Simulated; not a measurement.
Consider the ligand exchange at the Si–O bond: `[SiH3][O][Hf]([Cl])([Cl])[Cl]` + `CO[Si](O)(O)O` → `CO[Si](O)(O)O[SiH3]` + `[OH][Hf]([Cl])([Cl])[Cl]`.

Computed with an electronic-structure code on PBE0-D4/def2-TZVP structures; ΔE is electronic, products minus reactants. CCSD(T)/CBS adds triple-zeta CCSD(T) − MP2 to the extrapolated MP2 energy (def2 sets, frozen cores). DFT in def2-TZVPP. Elements past krypton have def2 core potentials. For Hf outer-core shells are correlated without core-valence functions, which leaves a few kJ/mol of doubt a bond. Each species was taken in one conformer, which may not be the lowest.

`[SiH3][O][Hf]([Cl])([Cl])[Cl]`:

```xyz
9

Si   -1.587   -0.192   -0.927
O    -0.168   -0.021   -0.101
Hf    1.462    0.177    0.853
Cl    0.995    0.084    3.139
Cl    2.892   -1.563    0.239
Cl    2.399    2.241    0.294
H    -1.955    1.116   -1.520
H    -2.639   -0.638    0.018
H    -1.399   -1.203   -1.996
```

`CO[Si](O)(O)O`:

Cartesian coordinates in Å:
```
C 0.528 -0.432 1.762
O -0.364 0.262 0.920
Si -0.281 0.226 -0.703
O -1.532 1.179 -1.139
O 1.157 0.739 -1.281
O -0.375 -1.285 -1.314
H 0.247 -0.228 2.797
H 1.562 -0.105 1.608
H 0.480 -1.513 1.593
H -1.663 1.300 -2.080
H 1.414 1.632 -1.049
H -1.173 -1.775 -1.115
```

`CO[Si](O)(O)O[SiH3]`:

```xyz
15

C     2.040   -0.950   -0.733
O     1.666   -0.326    0.476
Si    0.134    0.028    0.889
O    -0.800   -1.272    1.198
O     0.216    0.928    2.243
O    -0.574    0.783   -0.357
Si   -2.032    1.026   -1.064
H     1.632   -1.963   -0.799
H     3.129   -1.009   -0.763
H     1.695   -0.375   -1.598
H    -0.683   -1.702    2.046
H     0.977    1.503    2.332
H    -1.931    2.250   -1.897
H    -3.093    1.208   -0.041
H    -2.375   -0.130   -1.932
```

`[OH][Hf]([Cl])([Cl])[Cl]`:

Cartesian coordinates in Å:
```
O -0.130 -0.400 -1.419
Hf 0.036 0.109 0.385
Cl -1.989 1.015 1.118
Cl 0.569 -1.770 1.668
Cl 1.731 1.705 0.581
H -0.216 -0.659 -2.332
```

| level | ΔE (kJ/mol) | difference from CCSD(T)/CBS |
| --- | --- | --- |
| PBE-D4 | 0.9 | 0.7 |
| PBE0-D4 | -1.1 | -1.3 |
| ωB97M-V | -2.8 | -3.0 |
| PBE | 2.7 | 2.5 |
| PBE0 | 0.4 | 0.2 |
| HF/def2-TZVPP | -3.8 | -4.0 |
| SCS-MP2/def2-TZVPP | 3.6 | 3.4 |
| CCSD/def2-TZVPP | 1.9 | 1.7 |
| CCSD(T)/def2-TZVPP | 3.1 | 2.9 |
| HF/CBS(def2) | -3.7 | -3.9 |
| CCSD(T)/CBS | 0.2 | 0 |

Largest T1 diagnostic among the species: 0.014.

In def2-TZVPP, CCSD(T) changes the Hartree–Fock value by +6.9 kJ/mol (the triples alone add +1.2 kJ/mol) and MP2 changes it by +8.0 kJ/mol.

CCSD(T)/CBS has its own doubt, a few kJ/mol and more with outer-core shells, so smaller differences from it don't rank the levels.

Wall times of runs on species here (6 to 15 atoms): PBE-D4/def2-TZVPP single point (4 runs), 2.7 to 2.8 s each on 2 to 4 threads, plus one NVIDIA H100 GPU for 2 of the runs; wB97M-V/def2-TZVPP single point (4 runs), 4.6 to 15 s each on 2 to 4 threads, plus one NVIDIA H100 GPU for 2 of the runs; PBE0-D4/def2-TZVP relaxation (4 runs), 22 s to 2.6 min each on 2 to 4 threads, plus one NVIDIA H100 GPU for 2 of the runs; PBE0-D4/def2-TZVP vibrational analysis (3 runs), 87 s to 3.2 min each on 2 to 4 threads, plus one NVIDIA H100 GPU for one of the runs. They ran on various AMD EPYC and Arm Neoverse processors. The hosts and some GPUs were shared, and the program was a development build.
